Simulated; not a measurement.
Isolated molecules relaxed with PBE0-D4/def2-TZVP; ΔE leaves out vibrations. CCSD(T)/CBS is the MP2 limit (def2-TZVPP, def2-QZVPP) plus CCSD(T) − MP2 in def2-TZVPP, frozen cores. Functionals use def2-TZVPP. B3LYP here is the variant with VWN-RPA as its local correlation; programs differ in this. For Se outer-core shells are correlated without core-valence functions, which leaves a few kJ/mol of doubt a bond. Scalar relativity is left out up to krypton. One conformer a species, not always the lowest.

`B[Se]CC` + `C[SiH2]C1CC1` → `CC[Se][SiH2]C` + `BC1CC1`  (redistribution)

(1) Is it downhill or uphill in electronic energy at CCSD(T)/CBS, and by how much? (An estimate is asked.)

(2) What do these levels give: B3LYP-D4, PBE, MP2/def2-TZVPP, SCS-MP2/def2-TZVPP, CCSD/def2-TZVPP, HF/CBS(def2)? (Best estimate.)

Largest T1 diagnostic among the species: 0.012.

## Answers

(1) The calculation gave: Uphill: ΔE = +0.11 eV.

(2) The program gave: B3LYP-D4 0.08, PBE 0.12, MP2/def2-TZVPP 0.12, SCS-MP2/def2-TZVPP 0.11, CCSD/def2-TZVPP 0.13, HF/CBS(def2) -0.01 eV.

In def2-TZVPP, CCSD(T) changes the Hartree–Fock value by +0.15 eV (the triples alone add +0.02 eV) and MP2 changes it by +0.12 eV.

Wall times of runs on species here (11 to 15 atoms): PBE0-D4/def2-TZVPP single point (4 runs), 1.4 to 8.5 s each on 2 to 4 threads, plus one NVIDIA H100 GPU for one of the runs; PBE0-D4/def2-TZVP vibrational analysis, 2.6 min on 2 threads. They ran on various AMD EPYC and Arm Neoverse processors. The hosts and some GPUs were shared, and the program was a development build.
